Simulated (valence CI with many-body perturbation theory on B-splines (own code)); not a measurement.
## Fr LXIV: key properties

Computed by relativistic CI+MBPT: six valence electrons over a frozen Dirac-Fock core [Ar], a basis of 7 s, 7 p, 8 d, 6 f, 4 g, 1 h functions for each j, with the one-electron correlation potential Σ1, the two-electron term Σ2, the three-electron term Σ3, Breit, model QED; selected CI, second order for the rest, scaled by the run's own slope (own B-spline code, finite nucleus).

No measured spectrum was set against this ion. As an estimate, large intervals hold to a few tenths of a per cent, small ones and those within an open d or f shell to about a per cent. Core correlation moves these levels by up to 20000 cm⁻¹, and in measured spectra 5 to 20 % of such shifts remained as error; rates that hang on mixing are uncertain with them. Among the levels kept, up to 910 cm⁻¹ of a level comes from second order outside the variational space, and about a tenth of that is noise between levels of different J, which matters for small intervals. The list stops below the first excitations out of the core. Only levels of the ground parity were solved; by the run's estimate the other parity begins above the list, which can be wrong where configurations are misplaced.

Levels are named by their leading jj configuration (3d3/2^4 stands for four electrons in 3d with j = 3/2), which in mixed levels can hold well under half, so a name can repeat and another be missing.

Rates and lifetimes use the calculated energies. Strong lines usually hold to 10 to 20 %, long lifetimes can be off by a factor of two.

(1) What is the ground level?

(2) How well does LS coupling describe the low levels?

(3) What is the ionisation energy?

(4) Name the longest-lived excited levels whose lifetime is computed, and their main decay.

## Answers

(1) (3d3/2^4 3d5/2^2) J=4, composition 42 % 3d6 3F + 25 % 3d6 5D + 16 % 3d6 1G, g = 1.210.

(2) Among the lowest 20 levels the leading LS term, summed over configurations, holds 51 % on average. For single configurations the figures are 51 % in LS and 99 % in jj coupling. Terms mix most in the J = 2 level at 184.13 eV, where the leading one holds 27 %.

(3) 7013 eV; NIST lists 7013 ± 19 eV (theoretical).

(4) (3d3/2^4 3d5/2^2) J=2 at 10.30 eV lives 22.9 s, mostly by E2 to (3d3/2^4 3d5/2^2) J=4; (3d3/2^4 3d5/2^2) J=0 at 34.97 eV lives 76.6 ms, mostly by E2 to (3d3/2^4 3d5/2^2) J=2; (3d3/2^3 3d5/2^3) J=6 at 152.37 eV lives 1.07 ms, mostly by E2 to (3d3/2^4 3d5/2^2) J=4.

Run time: the calculation behind this needed 3.6 min of wall time on one thread of Intel Xeon at 2.3 GHz. The host was shared, so the time is rough.
